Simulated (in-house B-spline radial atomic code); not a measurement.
Settings and results of a run for Mt2+ (with a hole in an inner shell). Method: Dirac-Kohn-Sham B3LYP, spherical fractional occupations, Fermi nucleus of rms radius 6.01962 fm. Calculated with a B-spline radial code for spherical atoms.

In the input, a minus or plus after the letter marks the j = l - 1/2 or j = l + 1/2 subshell.

Command:
```bash
python run_scf.py task.json out
```
Settings (nuclear radius in fm, mass in u):
```
Z                109
configuration    1s2 2s2 2p6 3s2 3p6 3d10 4s2 4p-2 4p+3 4d10 4f14 5s2 5p6 5d-3 5d+6 5f14 6s2 6p6 6d7 7s2
hamiltonian      dirac
method           b3lyp
spin_polarised   False
nucleus          fermi
rms_radius       6.01962
atomic_mass      277.15353
speed_of_light   137.035999084
```

Output (hartree, bohr):
```
 radial grid: 80 intervals, B-splines of order 8, outer radius 60 bohr

 iter        energy (Eh)    residual
    1      -43860.306747    3.34e+00
    2      -43866.785033    2.68e-01
    3      -43868.988875    1.34e-01
    4      -43869.080337    5.00e-02
    5      -43869.087543    1.38e-02
    6      -43869.089123    2.15e-03
    7      -43869.089203    3.97e-04
    8      -43869.089210    4.85e-05
    9      -43869.089210    4.43e-06
   10      -43869.089210    2.22e-07

 total energy                    -43869.08921
 kinetic                           60790.0271
 electron-nucleus                -119602.0164
 Hartree                           15599.5721
 exact exchange                     -126.2756
 exchange-correlation               -530.3964

 first-order corrections (not in the total)
   Gaunt                            79.5122
   retardation                      -8.1029
   frequency dependence             -2.2118
   self-energy                      75.0579
   Uehling                         -25.4098
   Wichmann-Kroll                    1.5788
   recoil                            0.0434

 orbital      occ     eigenvalue          <r>       <r^2>       <1/r>       r_max    small
 1s1/2      2.000     -6544.4379    0.0103448 0.000155174     173.597    0.005679  1.92e-01
 2s1/2      2.000     -1316.1023    0.0424445  0.00221351     46.0497     0.03651  4.71e-02
 2p1/2      2.000     -1280.5093    0.0331993   0.0014425     46.4984     0.02425  4.76e-02
 2p3/2      4.000      -938.6977    0.0460443  0.00259063     27.8293     0.03572  3.67e-02
 3s1/2      2.000      -352.4630     0.112032   0.0145526     16.2563      0.1047  1.65e-02
 3p1/2      2.000      -335.2323     0.103818   0.0127548     16.2715     0.09544  1.66e-02
 3p3/2      4.000      -252.9504     0.126688   0.0187171     11.3019      0.1177  1.33e-02
 3d3/2      4.000      -225.9558     0.108141   0.0137416     11.2009     0.08919  1.32e-02
 3d5/2      6.000      -211.4167     0.114454   0.0152648     10.4179     0.09473  1.25e-02
 4s1/2      2.000      -100.9860     0.240265   0.0654031      6.9453      0.2316  6.39e-03
 4p1/2      2.000       -92.6668     0.235941    0.063628     6.86326       0.226  6.32e-03
 4p3/2      3.000       -69.1915     0.277646   0.0876389     5.17861      0.2668  5.08e-03
 4d3/2      4.000       -56.2951     0.269193   0.0834716      5.0117      0.2527  4.85e-03
 4d5/2      6.000       -52.3801     0.280442   0.0903636      4.7337      0.2634  4.59e-03
 4f5/2      6.000       -35.2830     0.259799    0.077893      4.5155      0.2161  4.24e-03
 4f7/2      8.000       -34.1433     0.265048   0.0809197     4.41184      0.2206  4.13e-03
 5s1/2      2.000       -26.6763     0.476216    0.253854     3.21457      0.4618  2.40e-03
 5p1/2      2.000       -22.9574       0.4847    0.264167     3.11432      0.4667  2.30e-03
 5p3/2      4.000       -16.3300      0.56661    0.360375     2.46086      0.5433  1.80e-03
 5d3/2      3.000       -10.8136     0.601195    0.409595     2.25907      0.5628  1.57e-03
 5d5/2      6.000        -9.9111     0.625834    0.443586     2.14576      0.5847  1.47e-03
 5f5/2      6.000        -3.4708     0.731654    0.622555     1.77707      0.6324  1.05e-03
 5f7/2      8.000        -3.2833     0.747562    0.650093     1.73457      0.6444  1.01e-03
 6s1/2      2.000        -5.4323     0.978887     1.06775     1.42788      0.9194  7.03e-04
 6p1/2      2.000        -4.1019      1.04749     1.22778     1.31898      0.9675  6.14e-04
 6p3/2      4.000        -2.7220      1.26833     1.80121     1.03551       1.153  4.23e-04
 6d3/2      2.800        -1.1473      1.63009     3.03534    0.793182       1.381  2.52e-04
 6d5/2      4.200        -1.0344      1.73116      3.4267    0.741531       1.457  2.22e-04
 7s1/2      2.000        -1.0185      2.32585     6.03777    0.553465       2.082  1.27e-04
```

Run time, properties included: 2.9 s on 1 thread of Arm Neoverse N1 (shared host).

For the Dirac Hamiltonian the kinetic term is c α·p + (β - 1)c².

Caution: exact exchange at fractional occupations of open shells leaves self-interaction of up to several eV.
